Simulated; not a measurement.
Reactions of C$_{2}$H$_{3}$In (`C#[C][InH2]`).

Computed with an electronic-structure code on PBE0-D4/def2-TZVP structures; ΔE is electronic, products minus reactants. CBS: MP2 limit from def2 TZ/QZ plus the TZ coupled-cluster correction, frozen cores. This one scheme is used for every species. def2 core potentials past Kr. For Ge, In, Se outer-core shells are correlated without core-valence functions, which leaves a few kJ/mol of doubt a bond. Scalar relativity is left out up to krypton. One conformer a species, not always the lowest.

Order these by ΔE at CCSD(T)/CBS, lowest first. (An estimate is asked.)
A. `C#[C][InH2]` + `FCCCl` → `F[CH2][InH2]` + `C#CCCl`
B. `C#[C][InH2]` + `B[Se]C` → `C[Se][InH2]` + `BC#C`
C. `C#[C][InH2]` + `N[SiH2][AlH2]` → `C#[C][InH][NH2]` + `[AlH2][SiH3]`
D. `C#[C][InH2]` + `COC(=N)O` → `N=C(O)[O][InH2]` + `C#CC`
E. `C#[C][InH2]` + `Cl[SiH2][NH][GeH3]` → `C#[C][InH][Cl]` + `[SiH3][NH][GeH3]`

D (-22.4 kcal/mol), B (-9.0 kcal/mol), E (-3.1 kcal/mol), C (+1.6 kcal/mol), A (+19.5 kcal/mol).

Largest T1 diagnostic: 0.016, for `N=C(O)[O][InH2]`.

Wall times of runs on species here: PBE0-D4/def2-TZVP vibrational analysis (14 runs), 21 s to 7.5 min each. They ran on 2 to 4 threads of various AMD EPYC, Arm Neoverse and Intel Xeon processors (where recorded), plus one NVIDIA H100 GPU for one of the runs. Some shared hosts and GPUs; development build.
